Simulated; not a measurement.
Reactions of CH8AlNSi (`[CH3][Al]([NH2])[SiH3]`).

Gas-phase electronic energies from the program, PBE0-D4/def2-TZVP geometries. CCSD(T)/CBS adds triple-zeta CCSD(T) − MP2 to the extrapolated MP2 energy (def2 sets, frozen cores). This one scheme is used for every species, atoms too. For atomizations the MP2-based limit and the directly extrapolated one differ by several kJ/mol either way, and by 10 to 25 for some Ge, Se and Sn compounds, so smaller differences from it don't rank the levels. Functionals use def2-TZVPP. Open shells (•) are unrestricted, without spin–orbit coupling. Spin–orbit coupling would lower the free atoms: a little for Al, C, Si. For Br outer-core shells are correlated without core-valence functions, so the limit isn't a true one: a few kJ/mol of doubt a bond, and 10 to 20 or more in all where bonds break to atoms. Scalar relativity is left out up to krypton. One conformer a species, not always the lowest.

```csv
reaction,CCSD(T)/CBS(def2) (kcal/mol)
`[CH3][Al]([NH2])[SiH3]` + H₂O → `[CH3][Al]([NH2])[OH]` + SiH₄,-30.7
`[CH3][Al]([NH2])[SiH3]` → Al• + C• + 8 H• + N• + Si•,941.0
`[CH3][Al]([NH2])[SiH3]` + HCl → `[CH3][Al]([SiH3])[Cl]` + NH₃,-17.8
`[CH3][Al]([NH2])[SiH3]` + HBr → `[CH3][Al]([SiH3])[Br]` + NH₃,-18.4
`[CH3][Al]([NH2])[SiH3]` + H₂ → `[NH2][AlH][SiH3]` + CH₄,?
`[CH3][Al]([NH2])[SiH3]` + `O[SiH3]` → `[CH3][Al]([SiH3])[O][SiH3]` + NH₃,-16.3
`[CH3][Al]([NH2])[SiH3]` + `OC(O)F` → `COC(O)F` + `[NH2][AlH][SiH3]`,21.1
`[CH3][Al]([NH2])[SiH3]` + H₂S → `[CH3][Al]([NH2])[SH]` + SiH₄,?
`[CH3][Al]([NH2])[SiH3]` + `O[SiH3]` → `[NH2][Al]([SiH3])[SiH2]O` + CH₄,?
`[CH3][Al]([NH2])[SiH3]` → `[CH2]` (triplet) + `[NH2][AlH][SiH3]`,114.7
```

Question: Fill in the missing values. (Estimate.)

Answer: Computed: `[CH3][Al]([NH2])[SiH3]` + H₂ → `[NH2][AlH][SiH3]` + CH₄: -5.5 kcal/mol; `[CH3][Al]([NH2])[SiH3]` + H₂S → `[CH3][Al]([NH2])[SH]` + SiH₄: -26.3 kcal/mol; `[CH3][Al]([NH2])[SiH3]` + `O[SiH3]` → `[NH2][Al]([SiH3])[SiH2]O` + CH₄: +0.6 kcal/mol.

Largest T1 diagnostic: 0.018, for Al•.

Wall-clock times of runs on species here (2 to 14 atoms): PBE0-D4/def2-TZVPP single point (20 runs), 0.05 to 4.9 s each on 2 to 4 threads; CCSD(T)/def2-TZVPP single point (20 runs), 0.1 s to 8.2 min each on 2 to 4 threads, plus one NVIDIA H100 GPU for one of the runs; PBE0-D4/def2-TZVP relaxation (20 runs), 0.15 s to 3.7 min each on 2 to 4 threads; PBE0-D4/def2-TZVP vibrational analysis (19 runs), 0.15 s to 4 min each on 2 to 4 threads. They ran on various AMD EPYC, Arm Neoverse and Intel Xeon processors (where recorded). Some hosts and some GPUs were shared with other jobs. The program was a development build.
